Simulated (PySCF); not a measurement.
Task: Write Cartesian coordinates for `C#C[C@@](C)(F)[S@](=O)[O-]` as optimised with PBE0-D3(BJ)/def2-SVP. (Charge -1.)

Result: 
```xyz
12
C4H4FO2S angstrom
C      2.2366    1.3160    0.0197
C      1.3061    0.5485    0.1794
C      0.1709   -0.3107    0.4097
C     -0.3698   -1.0088   -0.8028
F      0.4694   -1.2311    1.4066
S     -1.3709    0.7700    1.0872
O     -2.3850   -0.3391    1.2090
O     -1.5847    1.6492   -0.1176
H      3.0358    2.0151   -0.1305
H      0.3519   -1.7256   -1.2273
H     -0.6357   -0.2443   -1.5468
H     -1.2959   -1.5190   -0.4906
```

Orientation and origin are arbitrary. Atoms count from 1 in this order. The C–C distances run from 1.217 Å (C1≡C2, drawn triple) to 1.500 Å (C3–C4, drawn single), a spread of 0.283 Å. S6 (sulfur bonded to C and 2 O) is pyramidal (angles 113.5°, 98.8° and 98.5°, sum 310.8°, 0.67 Å off the plane of its three neighbours). Of the pairs four or more bonds apart, O7···H12 is among the closest relative to their van der Waals radii: 2.34 Å, 86 % of the sum of Bondi's values.

Bonds between heavy atoms (Å): C1≡C2 1.217, C2–C3 1.442, C3–C4 1.500, C3–F5 1.389, C3–S6 2.001, S6=O7 1.508, S6–O8 1.507.

Computed with PBE0-D3(BJ)/def2-SVP geometry optimisation, gas phase (PySCF 2.14.0).

Point group: C1 (no symmetry element, even within 0.4 Å). Whether it is a minimum is left open (no frequencies). Torsions: C2–C3–S6–O7 179°.

Time: 99 s; peak memory 0.53 GiB. Hardware: one thread, Arm Neoverse V1 (aarch64), no GPU, shared host. These figures are those of the optimisation.

One conformer stands for the species.
